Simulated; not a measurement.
`F[SiH]([SiH3])Cl` + `C=NCO` → `C=N[SiH]([SiH3])Cl` + `OCF`  (formal exchange of groups at the Si–F bond)

Isolated molecules relaxed with PBE0-D4/def2-TZVP; ΔE leaves out vibrations. CBS: MP2 limit from def2 TZ/QZ plus the TZ coupled-cluster correction, frozen cores. Functionals use def2-TZVPP. One conformer a species, not always the lowest.

`F[SiH]([SiH3])Cl`:

Cartesian coordinates in Å:
```
F -0.468 -1.180 1.862
Si -0.359 0.190 1.049
Si 0.529 -0.218 -1.076
Cl -2.249 0.954 0.846
H 0.411 1.137 1.888
H 1.891 -0.802 -0.956
H 0.606 1.075 -1.806
H -0.361 -1.156 -1.806
```

`C=NCO`:

Cartesian coordinates in Å:
```
C 1.045 1.107 0.117
N 0.125 0.405 0.606
C -0.627 -0.448 -0.281
O -0.718 -1.740 0.243
H 1.616 1.770 0.766
H 1.312 1.093 -0.949
H -0.166 -0.545 -1.273
H -1.620 0.010 -0.398
H -0.966 -1.652 1.169
```

`C=N[SiH]([SiH3])Cl`:

Z-matrix (Å, degrees):
```
Si
N 1 1.725
Cl 1 2.077 2 112.7
Si 1 2.338 2 108.3 3 119.4
H 1 1.482 2 107.2 3 -117.2
C 2 1.258 1 128.2 3 -4.5
H 4 1.487 1 108.8 2 -60.0
H 4 1.486 1 109.4 2 -179.4
H 4 1.486 1 110.5 2 60.3
H 6 1.095 2 120.1 1 -178.5
H 6 1.099 2 123.8 1 1.7
```

`OCF`:

Z-matrix (Å, degrees):
```
C
F 1 1.381
O 1 1.370 2 111.1
H 1 1.091 2 107.8 3 -117.4
H 1 1.096 2 106.3 3 123.2
H 3 0.962 1 109.3 2 70.7
```

```csv
level,ΔE (eV)
PBE0-D4,0.91
r2SCAN,0.95
```

**Question.** What does CCSD(T)/CBS give? (Best estimate.)

**Answer.** The calculation gave: +1.01 eV. The listed levels differ from it by -0.10, -0.06 eV.

Largest T1 diagnostic among the species: 0.013.

The D4 term adds −0.05 eV with B3LYP and −0.03 eV with PBE0; it sums over pairs of atoms, weighted by their polarisabilities, and B3LYP, whose exchange is more repulsive, gets the larger term.

B3LYP here is the variant with VWN-RPA as its local correlation; programs differ in this.

CCSD(T)/CBS has its own doubt, a few kJ/mol and more with outer-core shells, so smaller differences from it don't rank the levels.

Wall times of runs on species here (6 to 11 atoms): PBE0-D4/def2-TZVPP single point (4 runs), 0.9 to 4.7 s each on 2 to 4 threads; PBE0-D4/def2-TZVP relaxation (4 runs), 6.5 to 38 s each on 2 to 4 threads; CCSD(T)/def2-TZVPP single point (4 runs), 7.5 s to 2.7 min each on 2 to 4 threads; PBE0-D4/def2-TZVP vibrational analysis (3 runs), 24 s to 2.4 min each on 2 threads. The processor was Arm Neoverse V1 (where recorded). Some hosts were shared, so the times are rough. The program was a development build.
